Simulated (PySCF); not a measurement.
## Polonium: a sound run and one with changed settings

Sound run: Po [Xe] 4f14 5d10 6s2 6p4, Po⁺ [Xe] 4f14 5d10 6s2 6p3. All numbers are calculated (PySCF 2.14, a scalar-relativistic core potential, in def2-SVP with the def2 core potential (60 electrons) (4s4p2d, 26 functions)). The sound run starts from symmetry-adapted Hartree-Fock orbitals and uses a fine grid where one is needed.

Changed run: 6 angular points. This setting is unsound on purpose.

| species | method | sound run (hartree) | changed run (hartree) | converged |
| --- | --- | --- | --- | --- |
| Po | UHF | -236.71947 | -236.71947 | yes |
| Po | PBE | -237.80284 | -238.20935 | yes |
| Po | B3LYP | -237.86452 | -238.11785 | yes |
| Po⁺ | UHF | -236.45370 | -236.45370 | yes |
| Po⁺ | PBE | -237.49983 | -237.87963 | yes |
| Po⁺ | B3LYP | -237.55439 | -237.79185 | yes |

Ionisation energy of Po:

```json
{"method": "UHF", "sound run (eV)": "7.232", "changed run (eV)": "7.232"}
{"method": "PBE", "sound run (eV)": "8.245", "changed run (eV)": "8.972"}
{"method": "B3LYP", "sound run (eV)": "8.439", "changed run (eV)": "8.871"}
```

A coarse angular grid integrates products of high-l functions wrongly, so density functionals can shift, and the SCF can exploit the error; Hartree-Fock and MP2 need no grid.

For comparison, NIST gives 8.418 eV between the lowest levels.

Cost: 14 of the runs behind this (PySCF) took 0.02 to 0.43 s of wall time each (median 0.06 s), on one thread of Arm Neoverse V2. The hosts were shared with other jobs, which can slow a run. Work shared with other runs, such as the integrals, isn't counted.
